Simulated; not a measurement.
Species: C3H7N, charge 0, singlet. C3H7N (SMILES NC1CC1).
B3LYP-D3(BJ)/def2-TZVP minimum from the program:
```xyz
11

C     -0.8497    -0.8470     0.0764
C     -1.0015     0.6153    -0.2526
C      0.2265     0.1266     0.4582
N      1.4480     0.0820    -0.3035
H     -0.6250    -1.5170    -0.7419
H     -1.4652    -1.2665     0.8604
H     -1.7210     1.1983     0.3059
H     -0.8762     0.9048    -1.2868
H      0.2917     0.3716     1.5171
H      1.9213     0.9779    -0.2898
H      2.0862    -0.6120     0.0679
```
Charge 0, spin multiplicity 1.

Atomisation energy term by term, kcal/mol (programs: the program). UHF or UKS for unpaired electrons; spin-orbit terms are left out. Cores are frozen in correlated methods. Rows without X2C or -DK are non-relativistic. CBS(X,Y): correlation extrapolated as X^-3, Hartree-Fock from the larger set. A bracket is a step between two methods taken in the basis named. 'core' is core correlation in cc-pwCVTZ, 'X2C' scalar relativity in cc-pVTZ-DK, both at CCSD(T). Where a partner has so few electrons that a lower coupled-cluster level is exact, that level stands in.

```tsv
term	basis	kcal/mol
Hartree-Fock	cc-pVQZ	739.16
CCSD correlation	CBS(cc-pVTZ,cc-pVQZ)	264.18
(T)	CBS(cc-pVTZ,cc-pVQZ)	15.87
CCSDT(Q) - CCSD(T)	cc-pVDZ	0.51
core correlation	cc-pwCVTZ	4.23
scalar relativity	X2C, cc-pVTZ-DK	-0.85
minus zero-point energy	B3LYP-D3(BJ)/def2-TZVP, harmonic	-61.82
sum: D0		961.3
```
